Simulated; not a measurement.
Reactions of C$_{3}$H$_{6}$OSe, SMILES `C=C([SeH])CO`.

Gas-phase electronic energies from the program, PBE0-D4/def2-TZVP geometries. CBS: MP2 limit from def2 TZ/QZ plus the TZ coupled-cluster correction, frozen cores. DFT in def2-TZVPP. For Ge, Se outer-core shells are correlated without core-valence functions, which leaves a few kJ/mol of doubt a bond. Scalar relativity is left out up to krypton. Each species was taken in one conformer, which may not be the lowest. Close contacts that the SMILES don't draw, and that count in the energies: Se···Al 2.75 Å in `[AlH2][BH]C[SeH]`.

| reaction | ωB97M-V (kcal/mol) | CCSD/CBS(def2) (kcal/mol) | ωB97X-V (kcal/mol) |
| --- | --- | --- | --- |
| `C=C([SeH])CO` + `N[SiH2]F` → `N[SiH](F)[SeH]` + `C=CCO` | -24.3 | -24.7 | -23.8 |
| `C=C([SeH])CO` + `B[CH2][GeH2][CH3]` → `B[CH2][GeH2][SeH]` + `C=C(C)CO` | -19.4 | -19.7 | -19.7 |
| `C=C([SeH])CO` + `F[SiH]1CO1` → `F[Si]1([SeH])CO1` + `C=CCO` | -24.8 | -25.1 | -24.4 |
| `C=C([SeH])CO` + `[F][GeH]([F])[F]` → `[F][Ge]([F])([F])[SeH]` + `C=CCO` | -22.4 | -22.3 | -22.1 |
| `C=C([SeH])CO` + `C=CF` → `C=C(F)[SeH]` + `C=CCO` | 1.2 | 1.9 | 1.2 |
| `C=C([SeH])CO` + `C[BH][AlH2]` → `[AlH2][BH]C[SeH]` + `C=CCO` | -4.1 | -3.9 | -3.6 |

(1) Give the CCSD(T)/CBS values in the same order. (An estimate is asked.)

Largest T1 diagnostic: 0.013, for `F[SiH]1CO1`.

Results:

(1) Computed: -24.1, -18.9, -24.7, -21.8, 1.9, -4.3 kcal/mol.

Wall times of runs on species here (5 to 13 atoms): PBE0-D4/def2-TZVPP single point (15 runs), 1 to 4.9 s each on 2 to 4 threads; CCSD(T)/def2-TZVPP single point (15 runs), 2.3 s to 5.3 min each on 2 to 4 threads, plus one NVIDIA H100 GPU for one of the runs. They ran on various AMD EPYC and Arm Neoverse processors (where recorded). Some hosts and some GPUs were shared, and the program was a development build.
